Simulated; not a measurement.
Results at the PBE0-D4/def2-TZVP geometry: HOMO energy (PBE/def2-TZVPP) -4.57 eV; LUMO energy (PBE/def2-TZVPP) 0.07 eV; size of the dipole moment (PBE/def2-TZVPP) 0.00 D.

Each molecule was computed in one conformer, which needn't be the lowest.

Which molecule gave them?
A. `FB(S)S`
B. `CCB(S)O[SiH3]`
C. `CC(C)OB(S)Cl`
D. `CN(C)B(N(C)C)N(C)C`

D. The others give `CC(C)OB(S)Cl`: -6.38, -0.85, 1.67; `CCB(S)O[SiH3]`: -6.38, -0.94, 0.62; `FB(S)S`: -6.49, -1.28, 0.72.

Wall-clock time of a run on species here: PBE0-D4/def2-TZVP vibrational analysis, 71 s. It ran on 2 threads (processor not recorded). Development build of the program.
